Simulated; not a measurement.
Input (SVWN5/def2-TZVPD):

Input:
```yaml
crystal:
  periodic: [false, false, false]
  atoms:
    - {symbol: C, position_ang: [0.00000000, 0.00000000, 0.00000000]}
    - {symbol: Te, position_ang: [-0.00000000, -0.00000000, -1.90330842]}
    - {symbol: Te, position_ang: [0.00000000, 0.00000000, 1.90330842]}
basis:
  gaussian:
    orbitals: def2-TZVPD
hamiltonian:
  xc: {name: SVWN5}
total_charge: -1
magnetization: {spin_polarized: true, initial_magnetization: 1}
```

Output:

```
Functional definition: SVWN5
integrals: 0.07 GiB planned
1072 factors; their error is unknown
mean field: 0.65 GiB planned
mean field evaluation 1: about -15591.5363 eV, gradient 2.5e1 eV
mean field evaluation 2: about -15559.8793 eV, gradient 7.1e1 eV
mean field evaluation 4: about -15593.9097 eV, gradient 5.6e0 eV
mean field evaluation 8: about -15594.0777 eV, gradient 1.5e0 eV
mean field evaluation 16: about -15594.0873 eV, gradient 3.7e-5 eV
mean field evaluation 32: about -15591.8160 eV, gradient 1.1e1 eV
mean field evaluation 64: about -15593.8332 eV, gradient 5.7e0 eV
mean field evaluation 96: about -15593.2350 eV, gradient 2.2e0 eV
mean field -15594.08729747 eV, -573.0721381300 hartree, gradient 2.5e-5 eV, S^2 0.754099; 9 other end points of the search recorded, 0 dependent functions left out
reference -15594.08734015 eV, -573.0721396983 hartree; 28, 27 occupied and 127, 128 virtual orbitals, 1072 factors
Total energy: -15594.08734015 eV, -573.0721396983 hartree
```

This state (charge -1, doublet) is run at the relaxed geometry of the species with charge 0 and multiplicity 1.
